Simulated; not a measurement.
An input meant for Au(CO)(SMe) (C₂H₃AuOS) (charge 0, singlet).

```yaml
crystal:
  periodic: [false, false, false]
  atoms:
    - {symbol: Au, position_ang: [0.467491, -0.914160, 1.068521]}
    - {symbol: C, position_ang: [0.411831, -1.013839, 2.994198]}
    - {symbol: O, position_ang: [0.355802, -1.035136, 4.144221]}
    - {symbol: S, position_ang: [0.559284, -0.842492, -1.216707]}
    - {symbol: C, position_ang: [-0.317680, 0.716401, -1.657658]}
    - {symbol: H, position_ang: [-1.373689, 0.702359, -1.327983]}
    - {symbol: H, position_ang: [-0.293623, 0.780053, -2.762780]}
    - {symbol: H, position_ang: [0.190583, 1.606814, -1.241821]}
basis:
  gaussian: {orbitals: def2-TZVP, final_grid: {core_spheres: 20, valence_spheres: 16, degree: 47}}
magnetization: {spin_polarized: true, initial_magnetization: 1}
hamiltonian: {xc: {name: wB97M-V}}
scf: {omitted_lower_state_checks: [starts]}
output: {forces: true}
```

```sh
$ dft run in.yaml --threads 2 --pin off --events-out ev --progress --plain --max-ram 4352MiB
```

It prints (some lines left out):

```
Error: a molecule whose nuclei and cores have a total charge of 58 cannot have a net charge of 0 together with 1 unpaired electrons
```

Problem. What is wrong with this run?

Solution. The number of unpaired electrons doesn't fit the electron count. The program refused the input.

Run time: the calculation behind this (8 atoms in its input) lasted 0.05 s of wall time on 2 threads of AMD EPYC 7R43. The host was shared with other jobs. The program was a development build.
